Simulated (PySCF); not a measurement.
What does the PBE0-D3(BJ)/def2-SVP structure of `[SiH3]C[C@@H]1CC[CH2][AlH]1` look like in three dimensions?

```
atom  x, y, z in Å
Si1    2.252    0.829    0.072
C2     1.708   -0.933    0.448
C3     0.173   -0.957    0.476
C4    -0.470   -0.801   -0.917
C5    -1.916   -0.294   -0.819
C6    -1.980    1.022   -0.019
Al7   -0.619    0.648    1.362
H8     2.329    1.200   -1.372
H9     1.124    1.693    0.648
H10    3.503    1.277    0.753
H11    2.122   -1.193    1.438
H12    2.149   -1.652   -0.269
H13   -0.178   -1.908    0.918
H14   -0.419   -1.739   -1.500
H15    0.106   -0.060   -1.508
H16   -2.523   -1.065   -0.310
H17   -2.350   -0.190   -1.830
H18   -1.683    1.874   -0.658
H19   -2.996    1.251    0.340
H20   -0.406    1.199    2.843
```

Any rigid rotation of these coordinates is as good. Atoms count from 1 in this order. Of the pairs four or more bonds apart, Si1···H15 is among the closest relative to their van der Waals radii: 2.81 Å, 85 % of the sum of Bondi's values. Al7 (aluminium bonded to 2 C and H) is almost planar (angles 132.5°, 129.6° and 96.6°, sum 358.7°, 0.11 Å off the plane of its three neighbours). The 5-membered ring C3–C4–C5–C6–Al7 has internal angles of 96.6° to 111.6° (sum 518°, against 540° for a flat polygon); it is puckered, 0.20 Å rms from its mean plane, widest ring torsion 55°. The 2 Al–C bonds span 1.974 Å (C6–Al7, drawn single) to 1.997 Å (C3–Al7, drawn single), a spread of 0.023 Å.

Bonds between heavy atoms (Å): Si1–C2 1.882, C2–C3 1.536, C3–C4 1.542, C4–C5 1.536, C5–C6 1.542, C6–Al7 1.974, C3–Al7 1.997.

Level of theory: PBE0-D3(BJ)/def2-SVP geometry optimisation, gas phase (PySCF).

Point group: C1 (no symmetry element, even within 0.4 Å). Not checked by PBE0-D3(BJ)/def2-SVP frequencies. One conformer, not necessarily the lowest (Si1–C2–C3–C4 71°, C2–C3–C4–C5 -158°, C3–C4–C5–C6 55°, C4–C5–C6–Al7 -38°, C5–C6–Al7–C3 13°).

The PBE0-D3(BJ)/def2-SVP geometry optimisation behind this (20 atoms in its input) took 2 min on one thread of Intel Xeon Platinum 8488C, with a peak memory of 0.82 GiB. The host was shared with other jobs, which can slow a run.
